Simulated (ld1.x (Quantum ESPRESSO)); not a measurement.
**Pseudopotential generation for osmium (Os): RRKJ, LDA (PZ), fully relativistic.**

Os, norm-conserving RRKJ (Kleinman–Bylander form), made with ld1.x (Quantum ESPRESSO) 7.5 (LDA (PZ), fully relativistic). Core [Xe] 4f14, reference 5d6 6s2 6p0. Waves: 6s (bound): rc 2.10 bohr; 6p (bound, empty): rc 3.60 bohr; 5d (bound): rc 1.80 bohr. Local part: all-electron potential smoothed inside 3.30 bohr (lloc = -1). Core correction: Bessel-smoothed model core inside 1.40 bohr. rho0 = 0.01.

Open shells are filled in proportion to 2j + 1 (rel_dist='average').

All-electron outer shells of the reference configuration (LDA (PZ), scalar-relativistic, ld1.x):

| shell | level (eV) | outermost node (bohr) | outermost maximum (bohr) |
| --- | --- | --- | --- |
| 4f | -52.30 | – | 0.40 |
| 5p | -51.05 | 0.55 | 1.03 |
| 5d | -6.46 | 0.60 | 1.36 |
| 6s | -6.39 | 1.20 | 2.48 |
| 6p | -1.40 | 1.43 | 3.51 |

Q: Does this generation succeed?

A: No. ld1.x (Quantum ESPRESSO) 7.5 stopped with "compute_chi: n is too large": the Bessel-function wave could not be built (negative determinant in compute_phi), and the routine for χ then failed on it.

The run behind this lasted 0.59 s of wall time on one thread (processor not recorded).
